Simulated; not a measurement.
`BCC(=N)N` + CH₃SH → `CSC(=N)N` + `BC`  (substitution at a C–C bond)

Computed with an electronic-structure code on PBE0-D4/def2-TZVP structures; ΔE is electronic, products minus reactants. CCSD(T)/CBS adds triple-zeta CCSD(T) − MP2 to the extrapolated MP2 energy (def2 sets, frozen cores). This one scheme is used for every species. Functionals use def2-TZVPP. B3LYP here is the variant with VWN-RPA as its local correlation; programs differ in this. Each species was taken in one conformer, which may not be the lowest.

`BCC(=N)N`:

Cartesian coordinates in Å:
```
B 1.140 -0.775 1.164
C 0.180 0.403 0.858
C -0.707 0.318 -0.350
N -1.964 0.445 -0.198
N -0.040 0.156 -1.544
H 1.612 -0.889 2.257
H 1.489 -1.543 0.311
H 0.901 1.232 0.711
H -0.423 0.699 1.718
H -2.460 0.359 -1.085
H -0.594 -0.121 -2.338
H 0.866 -0.282 -1.505
```

CH₃SH:

Cartesian coordinates in Å:
```
C -0.219 -0.033 -0.439
S 0.035 0.636 1.220
H 0.658 0.116 -1.068
H -1.052 0.524 -0.866
H -0.487 -1.088 -0.407
H 1.064 -0.154 1.561
```

`CSC(=N)N`:

Z-matrix (Å, degrees):
```
C
S 1 1.801
H 1 1.091 2 105.7
H 1 1.089 2 110.9 3 118.1
H 1 1.091 2 112.4 3 -117.7
C 2 1.775 1 104.5 3 -168.2
N 6 1.371 2 116.6 1 -16.4
N 6 1.268 2 122.2 1 162.6
H 7 1.006 6 117.4 2 -34.9
H 7 1.009 6 112.5 2 -171.1
H 8 1.015 6 112.0 2 -6.5
```

`BC`:

```xyz
7

B    -0.042   -0.875    0.079
C     0.039    0.656   -0.139
H    -1.099   -1.439    0.103
H     0.946   -1.519    0.296
H    -0.793    1.091   -0.696
H    -0.041    1.064    0.885
H     0.991    1.020   -0.529
```

```json
{"level": "PBE0-D4", "ΔE (kJ/mol)": "-8.0"}
{"level": "B3LYP-D4", "ΔE (kJ/mol)": "-9.2"}
{"level": "ωB97X-V", "ΔE (kJ/mol)": "-3.2"}
{"level": "r2SCAN", "ΔE (kJ/mol)": "-13.3"}
{"level": "PBE0", "ΔE (kJ/mol)": "-6.7"}
{"level": "CCSD/def2-TZVPP", "ΔE (kJ/mol)": "2.1"}
{"level": "HF/def2-QZVPP", "ΔE (kJ/mol)": "9.2"}
{"level": "CCSD/CBS(def2)", "ΔE (kJ/mol)": "0.2"}
```

(1) What does CCSD(T)/CBS give? (Estimate.)

Largest T1 diagnostic among the species: 0.013.

Results:

(1) The program gave: -3.9 kJ/mol. The listed levels differ from it by -4.1, -5.3, 0.7, -9.4, -2.8, 6.0, 13.1, 4.1 kJ/mol.

In def2-TZVPP, CCSD(T) changes the Hartree–Fock value by −10.8 kJ/mol (the triples alone add −4.1 kJ/mol) and MP2 changes it by −16.5 kJ/mol. From PBE to PBE0 (25 % exact exchange), in def2-TZVPP and without D4, ΔE moves by +6.2 kJ/mol.

CCSD(T)/CBS has its own doubt, a few kJ/mol and more with outer-core shells, so smaller differences from it don't rank the levels.

Wall times of runs on species here (6 to 12 atoms): PBE0-D4/def2-TZVPP single point (4 runs), 0.35 to 2.6 s each on 2 to 4 threads; B3LYP-D4/def2-TZVPP single point (4 runs), 0.5 to 4 s each on 2 to 4 threads; CCSD(T)/def2-QZVPP single point (2 runs), 6.5 to 14 s each on 2 to 4 threads, plus one NVIDIA H100 GPU for one of the runs; MP2/def2-QZVPP single point (2 runs), 21 s each on 4 threads; PBE0-D4/def2-TZVP vibrational analysis (2 runs), 7.5 to 38 s each on 2 to 4 threads; CCSD(T)/def2-TZVPP single point (4 runs), 1.4 s to 2.2 min each on 2 to 4 threads. They ran on Arm Neoverse V1 or Intel Xeon 6975P-C (where recorded). Some hosts and some GPUs were shared with other jobs. The program was a development build.
